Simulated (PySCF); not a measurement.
Input of a response calculation (the driver script's job line, then coordinates in Å):

```
{"job": {"kind": "uv", "xc": "B3LYP", "basis": "def2-SVPD", "nstates": 8, "ntriplets": 3}, "charge": 0, "multiplicity": 1}
C      1.117622     1.511323    -1.228105
C      1.779869     0.544108    -0.556207
C      1.618760    -0.879752    -0.798336
Si     0.230566    -1.520354     0.390270
N     -0.861327    -0.211844     0.524593
C     -2.116545    -0.452135     1.223730
Al    -0.791877     1.560858     0.008621
H      1.353384     2.557027    -1.072057
H      0.614525     1.276959    -2.160613
H      2.411635     0.820892     0.279281
H      1.309063    -1.082954    -1.819473
H      2.521404    -1.438679    -0.575390
H      0.853468    -1.898985     1.669409
H     -0.363119    -2.716550    -0.225646
H     -2.704837    -1.236368     0.742007
H     -2.703042     0.473048     1.217706
H     -1.947970    -0.745107     2.262677
H     -1.831545     1.993089    -1.062690
H     -0.499838     2.549657     1.172760
```

Its output, with some lines taken out ([cut]) and without the SCF cycles:

```
converged SCF energy = -746.0674237472

Static polarisability (au): isotropic 110.421, principal 91.585 114.373 125.306

Singlet excitations
state   eV       nm        f      main configurations
[cut]
  2   4.7851    259.1   0.01017   H-1->L 0.98
[cut]
  4   5.2688    235.3   0.09848   H-2->L 0.57, H-3->L 0.40
  5   5.4613    227.0   0.00660   H->L+2 0.90
[cut]
  7   5.8938    210.4   0.01075   H->L+3 0.75, H->L+4 0.21
  8   6.0011    206.6   0.01452   H->L+4 0.72, H->L+3 0.20

Triplet excitations (Tamm-Dancoff, eV): 3.0321 3.9552 4.5974
```

Method used: PySCF, TDDFT B3LYP/def2-SVPD, vertical, gas phase, core orbitals frozen in the response. One conformer (not necessarily the lowest) at the GFN2-xTB geometry, without solvent, vibrations or thermal averaging. The groups on Al7 and N5 stand twisted against each other at this level; a DFT optimisation may well turn them into one plane, so the geometry is suspect.

Q: What stood in the cut lines?

A: 
```
  1   3.1832    389.5   0.00973   H->L 1.00
  3   5.1639    240.1   0.00485   H->L+1 0.93
  6   5.5346    224.0   0.08995   H-3->L 0.58, H-2->L 0.37
```

Q: What is the polarisability anisotropy, √(½[(α1 − α2)² + (α2 − α3)² + (α3 − α1)²])?

A: 29.80 au.

Q: What transition dipole goes with state 4?

A: |μ|² = 3f / (2ΔE) = 3 × 0.0985 / (2 × 0.1936) = 0.763 au, so |μ| = 2.22 D.

Q: Give the mean polarisability in Å³.

A: 110.42 au × 0.148185 = 16.36 Å³.

Q: Write the structure that the coordinates describe.

A: `C=CC[SiH2][N]([AlH2])C` (C4H12AlNSi), point group C1.

H and L stand for HOMO and LUMO.

On an Arm Neoverse N1 with one thread, shared host, this took 92 s (grids of density and orbitals included) and 0.92 GiB of memory at its peak.
